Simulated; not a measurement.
Reaction (ligand exchange at the Si–Br bond): `B[SiH2]Br` + ethanol → `B[SiH2]OCC` + HBr

Gas-phase electronic energies from the program, PBE0-D4/def2-TZVP geometries. CCSD(T)/CBS adds triple-zeta CCSD(T) − MP2 to the extrapolated MP2 energy (def2 sets, frozen cores). DFT in def2-TZVPP. B3LYP here is the variant with VWN-RPA as its local correlation; programs differ in this. HSE06 is defined as in plane-wave codes. For Br outer-core shells are correlated without core-valence functions, which leaves a few kJ/mol of doubt a bond. Scalar relativity is left out up to krypton. One conformer a species, not always the lowest.

```tsv
level	ΔE (kJ/mol)	difference from CCSD(T)/CBS
LDA (SPW92)	6.8	-2.5
PBE-D4	14.1	4.8
revPBE-D4	12.6	3.3
r2SCAN-D4	9.0	-0.3
B97M-V	2.6	-6.7
PBE0-D4	15.3	6.0
B3LYP-D4	3.8	-5.5
r2SCANh-D4	9.9	0.6
r2SCAN0-D4	11.2	1.9
HSE06-D4	15.8	6.5
BHLYP-D4	4.8	-4.5
CAM-B3LYP-D4	-0.3	-9.6
ωB97X-V	7.8	-1.5
ωB97M-V	8.2	-1.1
B2PLYP	6.3	-3.0
PBE-QIDH	13.7	4.4
PBE	16.9	7.6
revPBE	20.5	11.2
BLYP	7.1	-2.2
r2SCAN	10.3	1.0
PBE0	17.8	8.5
B3LYP	7.6	-1.7
r2SCANh	11.3	2.0
HSE06	18.1	8.8
BHLYP	6.5	-2.8
CAM-B3LYP	2.3	-7.0
LC-ωPBE	12.1	2.8
RPA@PBE/def2-TZVPP	1.4	-7.9
HF/def2-SVP	10.9	1.6
MP2/def2-SVP	6.4	-2.9
CCSD/def2-SVP	4.1	-5.2
CCSD(T)/def2-SVP	3.2	-6.1
HF/def2-TZVPP	7.7	-1.6
MP2/def2-TZVPP	7.5	-1.8
SCS-MP2/def2-TZVPP	4.8	-4.5
CCSD(T)/def2-TZVPP	4.4	-4.9
SCS-MP2/def2-QZVPP	6.9	-2.4
HF/CBS(def2)	5.9	-3.4
MP2/CBS(def2)	12.4	3.1
CCSD/CBS(def2)	9.4	0.1
CCSD(T)/CBS	9.3	0
```

Largest T1 diagnostic among the species: 0.011.

At CCSD(T), def2-SVP lies −6.1 kJ/mol from the extrapolated value and def2-TZVPP −4.9 kJ/mol. The D4 term adds −3.8 kJ/mol with B3LYP and −2.5 kJ/mol with PBE0; it sums over pairs of atoms, weighted by their polarisabilities, and B3LYP, whose exchange is more repulsive, gets the larger term.

CCSD(T)/CBS has its own doubt, a few kJ/mol and more with outer-core shells, so smaller differences from it don't rank the levels.

Wall times of runs on species here (2 to 14 atoms): revPBE-D4/def2-TZVPP single point (4 runs), 0.59 to 2.7 s each on 2 to 4 threads; BHLYP-D4/def2-TZVPP single point (4 runs), 0.4 to 4 s each on 2 to 4 threads; B3LYP-D4/def2-TZVPP single point (4 runs), 0.55 to 6 s each on 2 to 4 threads; CCSD(T)/def2-QZVPP single point, 6.5 s on 2 threads; wB97M-V/def2-TZVPP single point (4 runs), 1.5 to 15 s each on 2 to 4 threads; PBE0-D4/def2-TZVP vibrational analysis (4 runs), 3.5 s to 3.8 min each on 2 to 4 threads. They ran on AMD EPYC 7R13 or Arm Neoverse V2 (where recorded). Some hosts were shared, and the program was a development build.
